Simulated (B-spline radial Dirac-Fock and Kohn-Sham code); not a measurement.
## EELS cross sections of the Mt N5 (4d5/2) edge

System: the Mt atom in the configuration [Rn] 5f14 6d7 7s2 (predicted ground configuration). The computed values come from a radial atomic solver: the first Born approximation with generalised oscillator strengths from a Dirac-Hartree-Slater potential (longitudinal and transverse terms; continuum final states only, so no white lines or fine structure). The edge is taken at 1378.0 eV (orbital energy of the model).

The run's input, task.json:

```json
{"items": [{
  "Z": 109,
  "q": 0,
  "cfg": [[1, 0, 2], [2, 0, 2], [2, 1, 6], [3, 0, 2], [3, 1, 6], [3, 2, 10], [4, 0, 2], [4, 1, 6], [4, 2, 10], [4, 3, 14], [5, 0, 2], [5, 1, 6], [5, 2, 10], [5, 3, 14], [6, 0, 2], [6, 1, 6], [6, 2, 7], [7, 0, 2]],
  "A": 277,
  "rrms": 6.0196,
  "do": "eels",
  "beams": [[60, 50], [60, 100], [80, 5], [80, 20], [80, 100], [120, 10], [120, 20], [120, 100], [200, 5], [200, 20], [200, 50], [200, 100], [300, 10], [300, 100]]
}]}
```

Launch: `python xray2_run.py task.json out`

Edge shape dσ/dE in barn per eV:

```tsv
E − edge (eV)	60 kV, 50 mrad	120 kV, 10 mrad	200 kV, 50 mrad
1	1.19	0.270	0.918
3	1.28	0.290	0.999
6	1.53	0.357	1.17
10	2.15	0.545	1.59
15	3.29	0.896	2.34
20	4.24	1.19	2.96
30	5.00	1.42	3.47
40	5.30	1.50	3.67
50	5.57	1.56	3.87
65	6.03	1.61	4.27
80	6.64	1.63	4.86
100	7.27	1.62	5.51
125	7.34	1.57	5.67
150	7.04	1.50	5.47
200	6.33	1.35	4.97
250	5.73	1.22	4.55
300	5.20	1.10	4.19
```

For the first setting the maximum lies 125 eV above the edge, a delayed edge: the centrifugal barrier keeps slow electrons of high angular momentum away from the core. The intensity 300 eV above the edge is 71 % of the maximum.
